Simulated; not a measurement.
Pu XVI, configuration [Xe] 4f14 5d10 6s1 (the NIST ground configuration). All-electron calculation, scalar-relativistic Kohn-Sham, exchange-only LDA, spin-polarised, spherical densities, point nucleus; open shells are filled with parallel spins first (spin-orbit coupling, left out, can overturn this in heavy ions). Program: a radial shooting solver on a logarithmic mesh with Libxc functionals.

Radial electron density D(r) = 4 pi r^2 rho(r):

r (bohr),D(r) (e/bohr),spin D(r)
0.000534,10.98,0.00361
0.0006167,13.32,0.00437
0.0007065,15.96,0.00521
0.000816,19.27,0.00626
0.0009349,22.95,0.00741
0.00108,27.51,0.00882
0.001237,32.52,0.0103
0.001429,38.64,0.0122
0.001637,45.23,0.0141
0.00189,53.10,0.0163
0.002165,61.36,0.0185
0.002501,70.90,0.0208
0.002865,80.54,0.0231
0.003309,91.16,0.0252
0.003821,101.8,0.0269
0.004378,111.6,0.0279
0.005056,120.9,0.0281
0.005793,128.2,0.0271
0.00669,133.7,0.0246
0.007665,136.4,0.0210
0.008852,136.3,0.0158
0.01014,133.7,0.0101
0.01171,128.9,0.00432
0.01342,124.0,0.000366
0.0155,120.2,-0.000510
0.01775,120.1,0.00329
0.0205,125.3,0.0131
0.02368,136.7,0.0279
0.02713,151.8,0.0437
0.03133,168.9,0.0567
0.0359,181.3,0.0595
0.04146,186.0,0.0482
0.0475,180.5,0.0260
0.05485,166.9,0.00126
0.06284,153.6,-0.00726
0.07258,147.4,0.0133
0.08315,153.3,0.0575
0.09603,168.0,0.103
0.1109,178.9,0.108
0.1271,174.5,0.0648
0.1467,152.7,0.00717
0.1681,127.0,0.00802
0.1942,111.3,0.0952
0.2224,114.2,0.192
0.2569,126.4,0.191
0.2943,129.4,0.0772
0.3399,113.4,-0.0109
0.3894,86.37,0.0942
0.4497,60.09,0.348
0.5152,46.37,0.459
0.595,41.55,0.263
0.6872,38.37,-0.0222
0.7873,31.97,0.0362
0.9093,22.26,0.566
1.042,13.43,1.15
1.203,6.673,1.36
1.378,2.972,1.08
1.592,1.064,0.588
1.824,0.3291,0.234
2.106,0.07184,0.0599
2.413,0.01223,0.0111
2.787,0.001222,0.00117

D(r) has 4 maxima, at r = 0.00817, 0.0411, 0.115, 0.283 bohr, and minima at 0.0167, 0.0726, 0.202 bohr, inside which lie 1.83, 10.83, 30.10 electrons.

Time and hardware: the calculation behind this took 0.36 s of wall time on one thread (processor not recorded).
